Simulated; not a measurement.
Which method gave which barrier?

Saddle point of CH$_{7}$AlN$_{2}$O, singlet (CH₇AlN₂O ([CH3][NH][Al]([NH2])[OH]) → AlNH₂O ([NH][Al][OH]) + CH₅N ([CH3][NH2]) (still joined by a long Al–N bond); bonds formed: N2–H5; bonds broken: N4–H5; bonds weakened to dative contacts: Al1–N2), PBE0-D4/def2-TZVP structure:

```xyz
12
angstrom
Al -0.8465 1.0447 0.2559
N 0.6827 -0.0071 -0.3074
C 0.8847 -1.3947 0.0941
N -1.3718 0.8313 -1.3459
H -0.0761 0.1495 -1.2303
O -1.0506 1.6335 1.8285
H 1.5662 0.4606 -0.4656
H 1.3020 -1.4766 1.1020
H 1.5486 -1.9207 -0.5969
H -0.0790 -1.9086 0.0827
H -2.1314 1.0604 -1.9616
H -0.4289 1.5275 2.5445
```

Computed with an electronic-structure code (basis: def2-TZVPP, with def2-QZVPP for the basis limit); correlated methods freeze the cores. Extrapolation: Hartree–Fock as exp(−7.88 √X), correlation as X^−2.97. Four methods, as single points on the PBE0-D4 structures, gave these electronic barriers from the start structure: 2.305, 2.411, 2.510, 3.163 eV.

Task: The methods were, in alphabetical order, BLYP-D4, CCSD(T), HF, PBE0-D4. Which gave which? (Judge from chemistry; the calculation decides.)

Result: Computed: BLYP-D4 2.305; PBE0-D4 2.411; CCSD(T) 2.510; HF 3.163 eV. For comparison, CCSD(T) at an estimated basis limit (MP2 extrapolated from triple and quadruple zeta, plus CCSD(T) − MP2 in triple zeta) gives 2.515 eV.

No T1 diagnostic of these runs exceeds 0.017.

Labels in which every atom is bracketed show which atoms are joined, not bond orders.

For scale, one of the runs: CCSD(T)/def2-TZVPP, 264 basis functions, launched by `dft run in.yaml --threads 8 --pin off --events-out ev --progress --plain --max-ram 19148MiB`. Time: 24 s of wall clock on 8 CPU threads of an Intel Xeon 6975P-C; the host was shared. Peak host memory: 7.1 GiB.
